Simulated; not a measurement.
All-electron atom: Ga in [Ar] 3d10 4s2 4p1.

Calculated with a radial shooting solver on a logarithmic mesh with Libxc functionals: Dirac Kohn-Sham, OLYP, spin-unpolarised, spherical densities, finite nucleus; open shells are shared between the two j in proportion to 2j + 1; Fermi nuclear charge, rms radius 3.9973 fm.

Energy parts (eV):
| part | energy |
|---|---|
| total | -52921.802 |
| kinetic | 53973.616 |
| electron-nucleus | -127697.442 |
| Hartree | 22882.364 |
| exchange-correlation | -2080.341 |

Orbitals (lengths in bohr, moments of r in powers of bohr; r(90%) holds 90 % of the orbital's charge):
orbital      occ.  eigenvalue (eV)  r(90%)
1s1/2           2        -10225.55  0.0869
2s1/2           2        -1263.149   0.337
2p1/2           2        -1118.434   0.308
2p3/2           4        -1090.783   0.313
3s1/2           2        -148.5154   0.976
3p1/2           2        -101.6847    1.03
3p3/2           4         -98.0583    1.05
3d3/2           4         -19.7385    1.38
3d5/2           6         -19.2726    1.39
4s1/2           2          -8.6978    3.58
4p1/2    0.333333          -2.4419    5.72
4p3/2    0.666667          -2.3310    5.87

The highest occupied level is 4p3/2 at -2.331 eV. For comparison, the ionisation energy in NIST's Atomic Spectra Database is 5.999 eV (measured). In exact Kohn-Sham theory the highest level is minus the ionisation energy, but local and semilocal functionals leave it too shallow, through self-interaction and a potential that decays too fast; potentials with the right tail come closer. The electron density at the nucleus is 2.823e+04 e/bohr^3. Summed over all electrons, <r^2> = 41.41 bohr^2, which gives a Langevin (diamagnetic) susceptibility term of -32.8 x 10^-6 cm^3/mol.

Beside tabulated values, note that spin-unpolarised runs miss the spin-polarisation part of the exchange energy of open shells.

Time and hardware: the calculation behind this took 0.13 s of wall time on one thread (processor not recorded).
